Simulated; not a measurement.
Results of a calculation; reference values are marked as such.
Cn, configuration [Rn] 5f14 6d10 7s1 6f1 (a chosen configuration; the ground configuration is not known). Level of theory: Dirac Kohn-Sham, LDA (Slater exchange, Perdew-Zunger correlation), spin-unpolarised, spherical densities, point nucleus; open shells fill j = l - 1/2 first (a radial shooting solver on a logarithmic mesh with Libxc functionals).

Radial electron density D(r) = 4 pi r^2 rho(r):

```
   r/bohr * D(r) (the largest magnitude, 227, reaches the edge; | marks zero)
 0.002862 |                                         *
 0.004135 |                                               *
 0.006023 |                                                *
 0.008702 |                                             *
  0.01267 |                                        *
  0.01831 |                                            *
  0.02667 |                                                     *
  0.03853 |                                                   *
  0.05568 |                                             *
  0.08109 |                                                      *
   0.1172 |                                              *
   0.1706 |                                       *
   0.2465 |                                       *
   0.3562 |                   *
   0.5188 |                 *
   0.7496 |          *
    1.092 |    *
    1.577 |  *
    2.279 |*
    3.319 *
    4.796 *
    6.985 *
    10.09 *
     14.7 *
    21.24 *
    30.69 *
```

D(r) has 6 maxima, at r = 0.00547, 0.0306, 0.0893, 0.210, 0.483, 16.3 bohr, and minima at 0.0134, 0.0539, 0.154, 0.415, 6.45 bohr, inside which lie 2.26, 10.53, 30.34, 63.65, 111.00 electrons.

Run time: the calculation behind this took 0.26 s on one thread (processor not recorded).
